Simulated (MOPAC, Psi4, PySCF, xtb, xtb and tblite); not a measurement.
Two geometries of C12H11N, SMILES c1ccc(Nc2ccccc2)cc1, relaxed at GFN2-xTB with one dihedral held; other torsions can differ between them too.

Structure A

```
24

C     -3.6577     0.9808     0.1307
C     -3.4883    -0.1643    -0.6290
C     -2.2967    -0.8629    -0.5804
C     -1.2614    -0.4317     0.2462
C     -1.4418     0.7148     1.0181
C     -2.6316     1.4143     0.9546
N     -0.0640    -1.1502     0.3137
C      1.1892    -0.6505    -0.0100
C      1.4153     0.6901    -0.3192
C      2.6936     1.1326    -0.6015
C      3.7666     0.2581    -0.5843
C      3.5468    -1.0780    -0.2914
C      2.2742    -1.5302    -0.0088
H     -4.5860     1.5298     0.0848
H     -4.2844    -0.5099    -1.2723
H     -2.1654    -1.7563    -1.1756
H     -0.6494     1.0386     1.6758
H     -2.7620     2.3007     1.5580
H     -0.1645    -2.1378     0.1174
H      0.5864     1.3800    -0.3587
H      2.8502     2.1740    -0.8431
H      4.7626     0.6115    -0.8036
H      4.3732    -1.7740    -0.2842
H      2.1068    -2.5748     0.2158
```

Structure B

```
24

C     -3.6970     0.9618     0.2447
C     -3.6188    -0.2992    -0.3224
C     -2.4145    -0.9744    -0.3579
C     -1.2633    -0.3984     0.1808
C     -1.3546     0.8611     0.7741
C     -2.5616     1.5324     0.7965
N     -0.0721    -1.1108     0.1666
C      1.1999    -0.6298    -0.0940
C      1.4418     0.6549    -0.5807
C      2.7364     1.0764    -0.8162
C      3.8101     0.2339    -0.5828
C      3.5756    -1.0518    -0.1232
C      2.2867    -1.4821     0.1171
H     -4.6372     1.4916     0.2651
H     -4.5004    -0.7579    -0.7460
H     -2.3569    -1.9595    -0.8006
H     -0.4817     1.2963     1.2360
H     -2.6183     2.5070     1.2593
H     -0.1713    -2.1130     0.0885
H      0.6141     1.3119    -0.7984
H      2.9061     2.0739    -1.1952
H      4.8186     0.5716    -0.7666
H      4.4031    -1.7244     0.0498
H      2.1074    -2.4876     0.4724
```

Which is lower in energy at the level B3LYP-D3(BJ)/def2-SVP // GFN2-xTB in Psi4 1.11, and by how much?

B is lower, by 3.43 kJ/mol (dihedral C8–N7–C4–C3: 120° in A, 140° in B).

E(B) − E(A) in kJ/mol at the other levels, on the same two geometries: GFN2-xTB (xtb and tblite) -4.16; B3LYP/def2-SVP // GFN2-xTB (Psi4) -3.64; PBE/def2-SVP // GFN2-xTB (Psi4) -4.46; PBE-D3(BJ)/def2-SVP // GFN2-xTB (Psi4) -4.31; PM7, restricted, heats of formation // GFN2-xTB (MOPAC) -2.14; PM3, restricted, heats of formation // GFN2-xTB (MOPAC) 3.67; GFN1-xTB // GFN2-xTB (xtb) -2.58; restricted B3LYP/6-31G*, spherical d, density fitting // GFN2-xTB (PySCF) -2.97; restricted B3LYP/3-21G, density fitting // GFN2-xTB (PySCF) -6.08; restricted Hartree-Fock/STO-3G // GFN2-xTB (PySCF) 0.40; restricted B3LYP/LANL2DZ, density fitting // GFN2-xTB (PySCF) -5.84.
